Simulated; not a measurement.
The numbers below are computed, except where a source is named.
Species: Be3+. Configuration: 2p1 (not the ground configuration).

Code: a radial shooting solver on a logarithmic mesh with Libxc functionals. Model: Dirac Kohn-Sham, PW91, spin-unpolarised, spherical densities, point nucleus; open shells fill j = l - 1/2 first.

Energy parts (hartree):
| part | energy |
|---|---|
| total | -1.94899 |
| kinetic | 1.93512 |
| electron-nucleus | -3.93497 |
| Hartree | 0.35691 |
| exchange-correlation | -0.30605 |

Orbitals (lengths in bohr, moments of r in powers of bohr):
orbital,occ.,eigenvalue (hartree),<r^2>,small-component weight
2p1/2,1,-1.67881,1.953,5.15e-05
2p3/2,0,-1.67842,1.954,5.15e-05

The highest occupied level is 2p1/2 at -45.683 eV. The density falls to 0.001 e/bohr^3 at r = 2.52 bohr. Summed over all electrons, <r^2> = 1.953 bohr^2, which gives a Langevin (diamagnetic) susceptibility term of -1.55 x 10^-6 cm^3/mol.

The calculation behind this took 0.04 s on one thread (processor not recorded).
